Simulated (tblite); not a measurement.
A geometry optimisation, step by step.

Species: C6H10B2S.
Numbering: `[CH3:1][S:2][C:3]1=[CH:4][BH:5][C:6]([CH3:7])=[CH:8][BH:9]1` (hydrogens: H10, H11, H12 on C1; H13 on C4; H14 on B5; H15, H16, H17 on C7; H18 on C8; H19 on B9)

Computed with GFN2-xTB (tblite), gas phase: L-BFGS steps from a force-field or distance-geometry start until the largest atomic force falls under 0.01 eV/Å. 8 of its 89 geometries are shown.

Step 0: E = -641.2958 eV, largest atomic force 2.471 eV/Å
```
atom  x, y, z in Å  |  force x, y, z in eV/Å
C1      3.803   -0.524   -0.453    0.301  -0.322  -0.889
S2      2.814    0.922    0.000   -0.080   0.679   0.108
C3      1.092    0.478    0.010    0.713   0.921   0.499
C4      0.679   -0.737   -0.313   -1.773  -1.710   0.199
B5     -0.858   -1.086   -0.288    0.089   0.406  -1.441
C6     -1.891    0.041    0.081    0.235  -0.672   0.445
C7     -3.369   -0.232    0.103   -0.329   1.479   0.327
C8     -1.440    1.268    0.395    0.482   0.522   0.505
B9      0.085    1.628    0.392   -0.472   0.531  -0.964
H10     3.235   -1.105   -1.210    0.389   0.123   0.692
H11     4.729   -0.167   -0.967   -0.711  -0.106   0.599
H12     4.065   -1.085    0.452   -0.177   0.019  -0.466
H13     1.346   -1.550   -0.562    0.263   0.079  -0.098
H14    -1.312   -1.951   -0.991    0.494   0.038   0.660
H15    -3.858    0.781   -0.049    0.079  -1.225  -0.035
H16    -3.680   -0.939   -0.673    0.006   0.169   0.508
H17    -3.659   -0.534    1.136    0.119  -0.210  -0.871
H18    -2.201    2.019    0.652    0.391  -0.044  -0.175
H19     0.409    2.782    0.293   -0.018  -0.676   0.395
```

Step 13: E = -641.7433 eV, largest atomic force 0.148 eV/Å
```
atom  x, y, z in Å  |  force x, y, z in eV/Å
C1      3.762   -0.510   -0.464    0.023  -0.003  -0.022
S2      2.774    0.949   -0.001   -0.095   0.016  -0.003
C3      1.084    0.465   -0.019    0.043   0.025  -0.002
C4      0.630   -0.775   -0.311    0.005   0.019   0.013
B5     -0.877   -1.035   -0.418    0.083  -0.041  -0.008
C6     -1.879    0.073    0.068    0.031   0.059  -0.057
C7     -3.354   -0.193    0.116   -0.077   0.011  -0.001
C8     -1.402    1.299    0.383    0.056   0.026   0.058
B9      0.091    1.641    0.283    0.032   0.038  -0.054
H10     3.234   -1.113   -1.196    0.000   0.058   0.007
H11     4.670   -0.109   -0.903    0.039  -0.058   0.028
H12     3.998   -1.094    0.421   -0.038  -0.005  -0.021
H13     1.338   -1.570   -0.526   -0.028  -0.008   0.000
H14    -1.247   -2.033   -0.913   -0.089   0.009   0.061
H15    -3.930    0.717   -0.041   -0.001   0.051  -0.025
H16    -3.642   -0.930   -0.627   -0.012  -0.043  -0.061
H17    -3.642   -0.585    1.091    0.096  -0.079   0.080
H18    -2.105    2.071    0.689   -0.076  -0.019  -0.046
H19     0.488    2.741    0.374    0.011  -0.055   0.054
```

Step 25: E = -641.7667 eV, largest atomic force 0.118 eV/Å
```
atom  x, y, z in Å  |  force x, y, z in eV/Å
C1      3.747   -0.501   -0.468   -0.045   0.006   0.012
S2      2.761    0.967   -0.030    0.066  -0.003   0.023
C3      1.080    0.469   -0.048   -0.027   0.008  -0.015
C4      0.629   -0.775   -0.330    0.003  -0.013   0.030
B5     -0.876   -1.034   -0.423   -0.055   0.014   0.103
C6     -1.867    0.105    0.018   -0.063  -0.031  -0.021
C7     -3.334   -0.198    0.105   -0.007  -0.019   0.011
C8     -1.400    1.334    0.334   -0.029  -0.078   0.063
B9      0.098    1.649    0.282   -0.026   0.039  -0.082
H10     3.228   -1.059   -1.239    0.051  -0.012  -0.067
H11     4.697   -0.132   -0.841   -0.027  -0.018   0.020
H12     3.905   -1.118    0.413   -0.022  -0.005   0.003
H13     1.334   -1.579   -0.514    0.027  -0.005  -0.054
H14    -1.300   -2.062   -0.803    0.079   0.016  -0.001
H15    -3.945    0.698    0.006    0.020  -0.008   0.012
H16    -3.629   -0.927   -0.647   -0.005   0.044  -0.007
H17    -3.541   -0.640    1.082   -0.009  -0.016  -0.007
H18    -2.120    2.088    0.648    0.031   0.014  -0.074
H19     0.523    2.722    0.462    0.038   0.067   0.054
```

Step 38: E = -641.8045 eV, largest atomic force 0.052 eV/Å
```
atom  x, y, z in Å  |  force x, y, z in eV/Å
C1      3.704   -0.525   -0.498   -0.028   0.033   0.000
S2      2.774    0.994   -0.115   -0.018   0.010   0.015
C3      1.085    0.518   -0.080    0.022   0.011  -0.046
C4      0.644   -0.735   -0.334    0.026  -0.012   0.034
B5     -0.852   -1.049   -0.306    0.031   0.032  -0.014
C6     -1.858    0.111    0.024   -0.014  -0.006   0.028
C7     -3.316   -0.215    0.127   -0.020  -0.003  -0.008
C8     -1.408    1.373    0.213   -0.016  -0.026  -0.019
B9      0.094    1.680    0.285   -0.010  -0.049   0.007
H10     3.324   -0.973   -1.410    0.015   0.012  -0.036
H11     4.733   -0.211   -0.636    0.021  -0.023   0.009
H12     3.631   -1.220    0.334   -0.003  -0.001   0.002
H13     1.357   -1.516   -0.574    0.010  -0.023   0.024
H14    -1.239   -2.122   -0.575   -0.018  -0.010   0.006
H15    -3.940    0.675    0.174    0.001   0.038   0.010
H16    -3.633   -0.831   -0.713    0.013   0.010  -0.024
H17    -3.480   -0.802    1.031   -0.023  -0.010   0.005
H18    -2.141    2.156    0.393    0.005  -0.007   0.033
H19     0.510    2.704    0.669    0.006   0.024  -0.026
```

Step 50: E = -641.8114 eV, largest atomic force 0.062 eV/Å
```
atom  x, y, z in Å  |  force x, y, z in eV/Å
C1      3.704   -0.514   -0.510    0.008  -0.034  -0.013
S2      2.777    1.004   -0.132    0.007   0.061   0.001
C3      1.093    0.518   -0.093   -0.046   0.006   0.019
C4      0.655   -0.744   -0.313   -0.005  -0.015   0.048
B5     -0.844   -1.058   -0.281   -0.025  -0.022  -0.047
C6     -1.859    0.097    0.045    0.010  -0.004  -0.009
C7     -3.323   -0.212    0.127   -0.013   0.009  -0.007
C8     -1.407    1.358    0.223    0.013   0.004   0.030
B9      0.095    1.673    0.268   -0.005   0.053   0.032
H10     3.356   -0.926   -1.453    0.018  -0.015  -0.016
H11     4.748   -0.227   -0.593   -0.038   0.012   0.019
H12     3.574   -1.228    0.298    0.019  -0.015  -0.010
H13     1.371   -1.530   -0.523   -0.009  -0.023  -0.016
H14    -1.234   -2.133   -0.554    0.023   0.029   0.029
H15    -3.926    0.693    0.197   -0.003   0.003   0.017
H16    -3.638   -0.782   -0.745    0.009  -0.010  -0.019
H17    -3.521   -0.831    1.003    0.024   0.000  -0.013
H18    -2.137    2.143    0.412    0.005  -0.012  -0.005
H19     0.504    2.710    0.631    0.007  -0.025  -0.041
```

Step 63: E = -641.8160 eV, largest atomic force 0.029 eV/Å
```
atom  x, y, z in Å  |  force x, y, z in eV/Å
C1      3.702   -0.510   -0.524    0.006  -0.009   0.003
S2      2.767    1.004   -0.141    0.009  -0.021   0.004
C3      1.086    0.508   -0.072    0.015   0.014  -0.015
C4      0.653   -0.757   -0.280    0.000   0.018   0.005
B5     -0.847   -1.063   -0.266    0.016  -0.003   0.001
C6     -1.858    0.099    0.049    0.001  -0.007  -0.006
C7     -3.324   -0.207    0.112   -0.002  -0.004   0.000
C8     -1.405    1.356    0.255   -0.004  -0.012   0.004
B9      0.095    1.676    0.267   -0.008  -0.008   0.003
H10     3.396   -0.903   -1.490   -0.007   0.016   0.017
H11     4.747   -0.218   -0.557   -0.015  -0.006   0.004
H12     3.544   -1.244    0.262    0.017   0.004  -0.013
H13     1.370   -1.546   -0.489   -0.022   0.017  -0.007
H14    -1.232   -2.140   -0.524   -0.025  -0.013   0.008
H15    -3.925    0.695    0.216   -0.006  -0.005   0.006
H16    -3.637   -0.745   -0.782    0.013   0.007   0.004
H17    -3.521   -0.859    0.964   -0.006  -0.011  -0.009
H18    -2.139    2.135    0.454    0.020   0.010  -0.003
H19     0.517    2.729    0.555   -0.003   0.014  -0.009
```

Step 75: E = -641.8181 eV, largest atomic force 0.029 eV/Å
```
atom  x, y, z in Å  |  force x, y, z in eV/Å
C1      3.706   -0.515   -0.526    0.003  -0.001   0.004
S2      2.773    0.994   -0.118    0.002   0.015   0.008
C3      1.087    0.511   -0.068    0.009  -0.013  -0.006
C4      0.649   -0.751   -0.285   -0.008  -0.006   0.009
B5     -0.849   -1.060   -0.248   -0.001  -0.012   0.001
C6     -1.860    0.103    0.061    0.002  -0.002  -0.017
C7     -3.324   -0.211    0.106   -0.001  -0.003  -0.003
C8     -1.404    1.358    0.272   -0.006   0.001   0.001
B9      0.096    1.683    0.260    0.005  -0.011  -0.007
H10     3.408   -0.880   -1.504   -0.007   0.001   0.012
H11     4.751   -0.223   -0.540   -0.007  -0.004  -0.006
H12     3.542   -1.269    0.239   -0.005   0.004  -0.002
H13     1.361   -1.543   -0.495    0.004   0.027  -0.010
H14    -1.243   -2.144   -0.468    0.009  -0.015   0.004
H15    -3.935    0.680    0.245    0.011   0.003   0.012
H16    -3.625   -0.710   -0.815   -0.001   0.012  -0.006
H17    -3.522   -0.907    0.922   -0.004   0.006   0.004
H18    -2.132    2.141    0.470   -0.014   0.004   0.006
H19     0.511    2.752    0.498    0.008  -0.006  -0.004
```

Step 88: E = -641.8193 eV, largest atomic force 0.009 eV/Å
```
atom  x, y, z in Å  |  force x, y, z in eV/Å
C1      3.701   -0.515   -0.520   -0.003   0.006   0.001
S2      2.774    0.993   -0.092    0.003  -0.007  -0.005
C3      1.088    0.510   -0.066    0.000   0.007  -0.002
C4      0.650   -0.749   -0.298    0.005   0.002   0.003
B5     -0.846   -1.066   -0.242    0.000   0.005   0.000
C6     -1.857    0.099    0.060    0.000   0.006   0.002
C7     -3.323   -0.209    0.101    0.000   0.000  -0.003
C8     -1.403    1.353    0.280    0.003   0.003   0.002
B9      0.095    1.684    0.252   -0.003   0.003   0.005
H10     3.393   -0.867   -1.500    0.003  -0.005   0.004
H11     4.747   -0.227   -0.539    0.003  -0.001  -0.003
H12     3.539   -1.277    0.237   -0.001   0.005   0.002
H13     1.365   -1.535   -0.517    0.001  -0.008  -0.002
H14    -1.231   -2.160   -0.420   -0.003  -0.005   0.000
H15    -3.925    0.682    0.275    0.000  -0.001   0.003
H16    -3.631   -0.670   -0.837   -0.007  -0.001  -0.005
H17    -3.524   -0.931    0.893    0.000  -0.003   0.000
H18    -2.134    2.133    0.485    0.005  -0.002   0.001
H19     0.511    2.760    0.454   -0.005  -0.006  -0.001
```

**Question.** Summarise the path.

**Answer.** The energy falls by 50.51 kJ/mol from step 0 to step 88; nine tenths of that is first reached at step 26. It falls at every step. The largest force goes from 2.471 to 0.009 eV/Å. Among the bonds C4–B5 changes most (a near tie, within 0.001 Å, with another), from 1.576 to 1.530 Å; the atoms move by 0.301 Å rms after alignment.

The cost below is that of the whole relaxation. Hardware: Arm Neoverse V2, one thread, on a shared host. Cost: 0.6 s wall.
